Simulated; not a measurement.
Results at the PBE0-D4/def2-TZVP geometry: HOMO energy (PBE0/def2-TZVPP) -8.03 eV; HOMO–LUMO gap (PBE/def2-TZVPP) 5.10 eV; size of the dipole moment (ωB97M-V/def2-TZVPP) 2.57 D.

Each molecule was computed in one conformer, which needn't be the lowest.

(1) Which molecule gave them?
A. `CCOBCl`
B. `[F][Al]1[CH]=[C]1[SiH3]`
C. `SCBCl`
D. `COBCCl`

## Answers

(1) D. The others give `[F][Al]1[CH]=[C]1[SiH3]`: -6.63, 3.17, 0.46; `CCOBCl`: -8.72, 6.05, 2.84; `SCBCl`: -6.98, 3.11, 1.38.

Wall times of runs on species here: PBE0-D4/def2-TZVP vibrational analysis (3 runs), 70 s to 3.5 min each. They ran on 2 to 4 threads of various Arm Neoverse and Intel Xeon processors. Shared hosts; development build.
